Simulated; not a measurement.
Geometry (Å), basis def2-QZVPPD:
```xyz
2

Rb     0.00000     0.00000    -0.95164
Cl     0.00000     0.00000     2.07121
```

Output of a run of the program:

```
WARN dft: RAYON_NUM_THREADS=1 ignored (pool sized by the plan → 1); use --threads N
Functional definition: HF
integrals: 0.05 GiB planned
239 factors; integrals over basis functions are off by at most 1.5e0 eV
363 factors; integrals over basis functions are off by at most 1.2e0 eV
mean field: 0.24 GiB planned
mean field evaluation 1: about -13154.1391 eV, gradient 8.6e0 eV
mean field evaluation 2: about -13154.5614 eV, gradient 4.5e0 eV
mean field evaluation 4: about -13154.6806 eV, gradient 4.5e-1 eV
mean field evaluation 8: about -13153.8933 eV, gradient 1.6e0 eV
mean field evaluation 16: about -13154.6884 eV, gradient 2.0e-1 eV
mean field evaluation 32: about -13153.8981 eV, gradient 9.1e-1 eV
mean field -13154.69104381 eV, -483.4259792901 hartree, gradient 7.7e-6 eV, S^2 0.750091; 9 other end points of the search recorded, 0 dependent functions left out
9 core orbitals not correlated, not the lowest: weight in the atoms' cores, before any rotation towards them, 0.971 or more for the frozen orbitals, at most 0.027 for the correlated occupied ones
reference -13154.69104381 eV, -483.4259792901 hartree; 5, 4 occupied and 128, 129 virtual orbitals, 363 factors
second order -6.09737252 eV of doubles, -0.00000000 eV of singles
Total energy: -13160.78841633 eV, -483.6500535973 hartree
```

Q: Write an input that produces this run.

A: Several could match; the one computed here: 
```yaml
crystal:
  periodic: [false, false, false]
  atoms:
    - {symbol: Rb, position_ang: [-0.00000000, -0.00000000, -0.95163916]}
    - {symbol: Cl, position_ang: [0.00000000, 0.00000000, 2.07121463]}
basis:
  gaussian:
    orbitals: def2-QZVPPD.json
    fitting: {mean_field: def2-universal-jkfit, correlation: def2-QZVPPD-RIFIT.json}
total_charge: -1
magnetization: {spin_polarized: true, initial_magnetization: 1}
correlation: {method: mp2, electrons: outside_noble_gas}
``` A basis named .json is the Basis Set Exchange file of that set.

Keys are those of the program.
